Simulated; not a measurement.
All-electron atom: the einsteinium ion Es33+ in [Kr] 4d10 4f14 5s2 5p4. Calculated with a radial shooting solver on a logarithmic mesh with Libxc functionals: scalar-relativistic Kohn-Sham, PBE, spin-polarised, spherical densities, finite nucleus; open shells are filled with parallel spins first (spin-orbit coupling, left out, can overturn this in heavy ions); Fermi nuclear charge, rms radius 5.85 fm (estimated from 0.836 A^(1/3) + 0.57 fm).

Unscreened Slater integrals over Kohn-Sham orbitals (eV). They are taken over the spin-up orbitals.

integral,value
"F0(5p,5p)",41.255
"F2(5p,5p)",22.176
"F0(5p,5s)",42.962
"G1(5p,5s)",28.315
"F0(5p,4f)",50.303
"F2(5p,4f)",16.746
"G2(5p,4f)",5.0078
"G4(5p,4f)",4.7525
"F0(5s,5s)",45.039
"F0(5s,4f)",53.903
"G3(5s,4f)",6.2601
"F0(4f,4f)",81.894
"F2(4f,4f)",42.950
"F4(4f,4f)",27.914
"F6(4f,4f)",20.385

Derived for the open shells (J is the average intra-shell exchange parameter used in DFT+U). 5p: J = F2/5 = 4.435 eV.

The calculation behind this took 0.26 s (wall time) on one thread (processor not recorded).
